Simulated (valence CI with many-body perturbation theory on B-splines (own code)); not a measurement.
At⁴⁵⁺: fill in the table

Method: configuration interaction combined with many-body perturbation theory (CI+MBPT): four valence electrons over a frozen Dirac-Fock core [Kr], radial functions for each j: 7 s, 7 p, 8 d, 6 f, 4 g, 1 h, with the one-electron correlation potential Σ1 (screened to all orders), the two-electron term Σ2, the three-electron term Σ3, Breit, model QED; selected single and double excitations, second order for the rest, scaled by the run's own slope (own B-spline code, finite nucleus).

No measured spectrum was set against this ion. As an estimate, large intervals hold to a few tenths of a per cent, small ones and those within an open d or f shell to about a per cent. Excitations out of the core, of the other parity, are not computed and may begin above about 160 eV (a cautious bound); beyond it only levels of the ground parity were kept, without lifetimes.

```tsv
Level	E (cm⁻¹)
(4d3/2^4) J=0	0
(4d3/2^3 4d5/2) J=1	?
(4d3/2^3 4d5/2) J=4	?
(4d3/2^3 4d5/2) J=2	?
(4d3/2^3 4d5/2) J=3	344040
(4d3/2^2 4d5/2^2) J=0 [a]	581080
(4d3/2^2 4d5/2^2) J=2 [a]	581830
(4d3/2^2 4d5/2^2) J=4 [a]	594790
(4d3/2^2 4d5/2^2) J=3 [a]	?
(4d3/2^2 4d5/2^2) J=5	?
(4d3/2^2 4d5/2^2) J=6	631210
(4d3/2^2 4d5/2^2) J=1	633180
(4d3/2^2 4d5/2^2) J=3 [b]	645390
(4d3/2^2 4d5/2^2) J=4 [b]	650090
(4d3/2^2 4d5/2^2) J=2 [b]	654940
(4d3/2^2 4d5/2^2) J=2 [c]	702530
(4d3/2^2 4d5/2^2) J=4 [c]	720670
(4d3/2^2 4d5/2^2) J=2 [d]	767450
(4d3/2^2 4d5/2^2) J=0 [b]	?
(4d3/2 4d5/2^3) J=4 [a]	903340
```

Levels are named by their leading jj configuration (3d3/2^4 stands for four electrons in 3d with j = 3/2), which in mixed levels can hold well under half, so a name can repeat and another be missing. Letters in brackets count levels of one name in rising energy.

(1) The levels stand in rising order. What does the calculation give for the missing energies?

Answers

(1) (4d3/2^3 4d5/2) J=1 273460; (4d3/2^3 4d5/2) J=4 322510; (4d3/2^3 4d5/2) J=2 331950; (4d3/2^2 4d5/2^2) J=3 [a] 599480; (4d3/2^2 4d5/2^2) J=5 617150; (4d3/2^2 4d5/2^2) J=0 [b] 829190.

Run time: the calculation behind this took 89 s of wall time on one thread of Intel Xeon at 2.3 GHz. The host was shared with other jobs, which can slow a run.
